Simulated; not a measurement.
# Ligand exchange: GeH4 + CHF2I → GeH3I + CH2F2

Gas-phase species: GeH4 (germane) `[GeH4]`, singlet; CHF2I (difluoroiodomethane) `FC(F)I`, singlet; GeH3I `[GeH3][I]`, singlet; CH2F2 (difluoromethane) `FCF`, singlet. The partners trade H for I: Ge–H and C–I bonds give way to Ge–I and C–H.

Shapes, held fixed at every level: PBE0-D4/def2-TZVP. Programs: an electronic-structure code. The zero-point and thermal change to 298 K, harmonic and unscaled (PBE0-D4/def2-TZVP), is +11.6 kJ/mol.

```tsv
level	kind	ΔH(298 K) (kJ/mol)	less CCSD(T)/def2-TZVPP
HF/def2-TZVPP	Hartree–Fock	-155.7	-29.2
r2SCAN-D4/def2-TZVPP	meta-GGA	-118.5	+8.0
wB97M-V/def2-TZVPP	range-separated hybrid	-125.4	+1.1
B2PLYP/def2-TZVPP	double hybrid	-127.8	-1.3
CCSD(T)/def2-SVP	coupled cluster or CI	-131.8	-5.3
CCSD/def2-SVP	coupled cluster or CI	-137.0	-10.5
CCSD(T)/def2-TZVPP	coupled cluster or CI	-126.5	0.0
```

The highest level, CCSD(T)/def2-TZVPP, gives ΔH(298 K) = -126.5 kJ/mol; the levels span -155.7 to -118.5. The column of differences is taken from that level and isn't an error. No measured value is set beside it here. For atoms past krypton def2 sets carry core potentials with scalar relativity. Relativity is left out for Ge. Outer-core shells of Ge, I are correlated, in sets that cover them unevenly.

Cost: 24 timed runs behind this (inputs of 5 atoms) took 0.3 to 48 s of wall time each (median 2.7 s), on 2 to 4 threads of Intel Xeon Platinum 8488C (where recorded). Some hosts were shared with other jobs. The program was a development build.
